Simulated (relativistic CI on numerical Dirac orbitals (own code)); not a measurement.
# Line list: Electric-dipole lines, Db93+

Method of calculation: Dirac-Coulomb-Breit CI, KLI orbitals optimised for each configuration, model QED, unscaled Slater integrals (own radial code, finite nucleus).

Configuration list (outside the closed core [Ne]): 3s², 3s3p, 3p², 3s3d, 3d², 3p3d, 3p4s, 3s4s, 3d4s, 3s4p, 3s4d, 3s4f, 3s5s, 3s5p, 4s², 3s5d, 3s5f, 3s5g, 3s6s, 3s6p, 3s6d. Levels of other configurations are missing.

```csv
λ vac (nm),Lower,Upper,A (s⁻¹),gf,Branching (%)
0.13952,3s3d ³D3 [13],3s5f ³F°4 [70],3.89e+14,1.02e+00,65.7
0.14261,3s3p ³P°1 [3],3s4d ³D2 [45],3.31e+14,5.05e-01,72.7
0.18323,3s3p ³P°2 [5],3s4d ³D3 [46],5.50e+14,1.94e+00,99.7
0.18474,3s3p ¹P°1 [6],3s4d ¹D2 [47],4.91e+14,1.26e+00,88.8
0.18982,3p² ¹D2 [7],3s4f ³F°3 [49],4.30e+14,1.63e+00,35.6
0.19080,3s3d ³D1 [9],3s4f ³F°2 [48],9.86e+14,2.69e+00,81.8
0.19177,3s3d ³D2 [10],3s4f ³F°3 [49],6.87e+14,2.65e+00,56.8
0.20119,3s3d ³D3 [13],3s4f ³F°4 [50],1.13e+15,6.16e+00,99.4
0.20176,3s3d ¹D2 [14],3s4f ¹F°3 [51],1.07e+15,4.58e+00,94.8
0.22642,3s3p ³P°2 [5],3s4s ³S1 [36],2.89e+14,6.66e-01,66.0
0.41290,3s4d ³D2 [45],3s5f ³F°3 [69],1.90e+14,3.40e+00,29.9
0.43275,3s4d ¹D2 [47],3s5f ¹F°3 [71],1.93e+14,3.79e+00,32.4
0.43281,3s4d ³D3 [46],3s5f ³F°4 [70],2.02e+14,5.10e+00,34.1
0.44114,3s4f ³F°2 [48],3s5g ³G3 [72],3.15e+14,6.44e+00,89.6
0.44177,3s4f ³F°3 [49],3s5g ³G4 [73],3.28e+14,8.64e+00,93.4
0.44978,3s4f ³F°4 [50],3s5g ³G5 [74],3.34e+14,1.12e+01,97.5
0.45104,3s4f ¹F°3 [51],3s5g ¹G4 [75],3.24e+14,8.88e+00,94.7
0.50141,3s3p ³P°1 [3],3s3d ³D2 [10],1.14e+14,2.14e+00,100.0
0.50186,3p3d ³F°2 [11],3d² ³F2 [23],5.14e+13,9.70e-01,51.5
0.50351,3s3p ³P°0 [2],3s3d ³D1 [9],4.58e+13,5.23e-01,80.3
0.50433,3s3p ³P°2 [5],3p² ³P2 [17],6.77e+13,1.29e+00,50.6
0.50557,3p² ¹D2 [7],3p3d ³D°2 [19],5.72e+13,1.10e+00,48.9
0.50600,3s3d ³D3 [13],3p3d ³D°3 [27],3.76e+13,1.01e+00,55.1
0.50648,3p² ³P0 [4],3p3d ³D°1 [12],6.73e+13,7.76e-01,99.7
0.50701,3p3d ³F°3 [16],3d² ¹G4 [31],4.74e+13,1.64e+00,96.2
0.50791,3s² ¹S0 [1],3s3p ¹P°1 [6],9.08e+13,1.05e+00,99.9
0.51474,3p3d ³D°1 [12],3d² ³F2 [23],4.83e+13,9.59e-01,48.4
0.51531,3s3d ³D3 [13],3p3d ³F°4 [25],6.42e+13,2.30e+00,99.9
0.51652,3s3d ³D2 [10],3p3d ³F°3 [20],1.11e+14,3.11e+00,99.3
0.51659,3s3p ¹P°1 [6],3p² ³P2 [17],6.60e+13,1.32e+00,49.3
```

Terms are leading LS components. Brackets give the number of a level in order of energy, since labels repeat. The list gives strong lines, with weight on those to low levels, without lines whose two gauges differ by over a factor of 2.5. Levels whose partners in the same complex of configurations lie outside the list can be far off, and so can their lines. Rates are taken at the computed energies, electric ones in the length gauge.

At this charge energies of transitions that change n are usually good to better than 1 %, and those within a shell (Δn = 0) to a few per cent.

Question: From the table, what is the radiative lifetime of 3s5f ³F°4?

Answer: The listed rates from this level add up to about 5.90e+14 s⁻¹, 100 % of its decay; with all channels τ = 1.69e-15 s.

LS names give the leading component of a level, which can be under half, so a name can repeat, a term be missing and a line seem to break the LS rules.

Cost: the run behind this took 0.9 s (wall time) on one thread (processor not recorded).
